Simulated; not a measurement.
Born–Oppenheimer molecular dynamics of H8N2OSi (12 atoms, charge 0, multiplicity 1). It starts at the highest image of a converged band. Of that band: Neighbouring images differ by up to 1.8 eV, so the band resolves the path poorly. A vibrational analysis at the climbing image gives one clearly imaginary mode, 1276i cm⁻¹: a first-order saddle point.

The calculation used an electronic-structure code, RKS PBE0-D4/6-31G*.

| Item | Value |
| --- | --- |
| ensemble | NVE (velocity Verlet) |
| time step | 0.5 fs |
| steps asked | 200 |
| starting velocities drawn for | 100 K |
| seed | 10344 |

First frame:

```xyz
12
Properties=species:S:1:pos:R:3
Si -0.232 0.064 -0.227
H 0.067 -0.016 1.547
N 1.481 0.224 -0.516
H 2.012 -0.632 -0.610
H 2.017 0.912 -0.002
N -0.795 1.575 -0.764
H -1.744 1.881 -0.616
H -0.228 2.178 -1.338
H -0.398 -1.272 -0.877
O -1.909 -0.175 0.708
H -2.233 -1.081 0.599
H -0.914 -0.157 1.488
```

How far do the bonds stretch over the last three quarters of this one trajectory? (Pairs bonded in most of those frames.)


```
   bond  mean (Å)  spread (Å)  shortest  longest
 Si1–N3     1.741       0.050      1.67     1.83
 Si1–N6     1.727       0.024      1.68     1.79
 Si1–H9     1.497       0.011      1.48     1.51
Si1–O10     1.680       0.059      1.59     1.77
 H2–H12     0.745       0.016      0.72     0.77
  N3–H4     1.011       0.014      0.99     1.03
  N3–H5     1.014       0.013      0.99     1.04
  N6–H7     1.012       0.016      0.98     1.04
  N6–H8     1.012       0.014      0.99     1.04
O10–H11     0.967       0.008      0.95     0.98
```

Mean temperature of the second half: 1346 K. The conserved energy stayed within 0.12 meV per atom of its start (net change 0.056 meV per atom), so the integration is sound. The kinetic energy rose, since the run started high on the potential surface and went downhill. It ends in pieces (H2 + H6N2OSi), so much of that is their flight and rotation, not heat. A run of 0.1 ps of so small a system gives no equilibrium averages. The orbitals stay closed-shell, which can raise the energy where a bond breaks towards radicals; this wasn't checked here.

Run time: 13 min on 1 thread of Arm Neoverse V1 (shared host), peak memory 0.15 GiB.
